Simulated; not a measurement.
Reactions of `[CH3][In]([NH2])[O][SiH3]`.

Isolated molecules relaxed with PBE0-D4/def2-TZVP; ΔE leaves out vibrations. CCSD(T)/CBS adds triple-zeta CCSD(T) − MP2 to the extrapolated MP2 energy (def2 sets, frozen cores). This one scheme is used for every species. def2 core potentials past Kr. For Br, Ge, In outer-core shells are correlated without core-valence functions, which leaves a few kJ/mol of doubt a bond. Scalar relativity is left out up to krypton. One conformer a species, not always the lowest.

```
                                                                                     reaction  MP2/CBS(def2) (eV)  CCSD(T)/CBS(def2) (eV)
      `[CH3][In]([NH2])[O][SiH3]` + `FC(F)[SiH3]` → `[CH3][In]([F])[O][SiH3]` + `NC(F)[SiH3]`               -0.84                   -0.81
        `[CH3][In]([NH2])[O][SiH3]` + `BN[SiH2]Cl` → `[NH2][In]([Cl])[O][SiH3]` + `BN[SiH2]C`               -0.11                   -0.17
                      `[CH3][In]([NH2])[O][SiH3]` + CH₄ → `[CH3][In]([CH3])[NH2]` + `O[SiH3]`                0.92                    0.93
  `[CH3][In]([NH2])[O][SiH3]` + `O[SiH](Cl)Br` → `[CH3][In]([NH2])[Cl]` + `O[SiH](Br)O[SiH3]`               -1.00                   -1.03
           `[CH3][In]([NH2])[O][SiH3]` + `OB(O)Br` → `OB(Br)O[SiH3]` + `[CH3][In]([NH2])[OH]`                0.21                    0.22
`[CH3][In]([NH2])[O][SiH3]` + `[F][GeH2][Br]` → `[CH3][In]([NH2])[Br]` + `[F][GeH2][O][SiH3]`               -0.64                   -0.63
       `[CH3][In]([NH2])[O][SiH3]` + `NC[SiH2]S` → `NC[SiH2]S[SiH3]` + `[CH3][In]([NH2])[OH]`                0.48                    0.51
              `[CH3][In]([NH2])[O][SiH3]` + `CC=C=N` → `N=C=C[SiH3]` + `C[O][In]([CH3])[NH2]`                1.62                    1.58
             `[CH3][In]([NH2])[O][SiH3]` + `N=CCF` → `FC/C=N\[SiH3]` + `[CH3][In]([NH2])[OH]`                0.89                    0.92
           `[CH3][In]([NH2])[O][SiH3]` + `CC[Si]O` → `[CH3][In]([NH2])[OH]` + `CC[Si]O[SiH3]`                0.20                    0.20
```

Largest T1 diagnostic: 0.015, for `[CH3][In]([F])[O][SiH3]`.

Wall times of runs on species here (5 to 14 atoms): PBE0-D4/def2-TZVP relaxation (28 runs), 0.85 s to 4.5 min each on 2 to 4 threads, plus one NVIDIA H100 GPU for 5 of the runs; PBE0-D4/def2-TZVP vibrational analysis (25 runs), 1.7 s to 3.8 min each on 2 to 4 threads, plus one NVIDIA H100 GPU for 4 of the runs. They ran on various AMD EPYC, Arm Neoverse and Intel Xeon processors (where recorded). Some hosts and some GPUs were shared with other jobs. The program was a development build.
